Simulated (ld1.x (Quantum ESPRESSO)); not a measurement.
**Pseudopotential generation for Ca (Z = 20): TM, PBEsol, scalar-relativistic.**

* Element: calcium
* Generator: ld1.x (Quantum ESPRESSO) 7.5
* Type: norm-conserving Troullier–Martins (Kleinman–Bylander form)
* Functional: PBEsol
* Relativity: scalar-relativistic
* Frozen core: [Ne]
* Valence charge: 10
* Reference configuration: 3s2 3p6 3d0 4s2 4p0
* Partial waves: 3s (bound): rc 1.15 bohr; 3p (bound): rc 1.80 bohr; 3d (bound, empty): rc 1.55 bohr; 4f channel at 0.05 Ry: rc 1.75 bohr
* Local potential: all-electron potential smoothed inside 1.60 bohr (lloc = -1)
* Core correction: none

Occupied shells without a wave of their own: 4s. They enter only through the test configuration that unscreens the potential.

All-electron outer shells of the reference configuration (PBEsol, scalar-relativistic, ld1.x):

```json
{"shell": "2s", "level (eV)": "-413.76", "outermost node (bohr)": "0.10", "outermost maximum (bohr)": "0.30"}
{"shell": "2p", "level (eV)": "-334.47", "outermost node (bohr)": "–", "outermost maximum (bohr)": "0.25"}
{"shell": "3s", "level (eV)": "-46.96", "outermost node (bohr)": "0.45", "outermost maximum (bohr)": "0.99"}
{"shell": "3p", "level (eV)": "-27.95", "outermost node (bohr)": "0.42", "outermost maximum (bohr)": "1.04"}
{"shell": "4s", "level (eV)": "-3.76", "outermost node (bohr)": "1.43", "outermost maximum (bohr)": "3.38"}
{"shell": "3d", "level (eV)": "-1.96", "outermost node (bohr)": "–", "outermost maximum (bohr)": "1.27"}
{"shell": "4p", "level (eV)": "-1.39", "outermost node (bohr)": "1.63", "outermost maximum (bohr)": "4.39"}
```

What the tests gave:

| Property | Result |
| --- | --- |
| Cutoffs needed | 90 Ry and 160 Ry (the cutoffs (Ry, on a coarse ladder) from which the occupation-weighted sum of valence levels, in a spherical-Bessel basis at the reference potential, stays within 10 and 1 mRy of its value at 400 Ry) |
| Ghost test | no extra level below or beside the all-electron valence levels (s, p, d, f tested) (spherical-Bessel basis up to 400 Ry, 20 bohr box) |
| Largest excitation error | +83 meV (all-electron minus pseudo) for 3s2 3p6 3d0 4s0 4p0, out of 7 test configurations |

Generation and tests took about 3.8 s on one core of a shared server CPU.
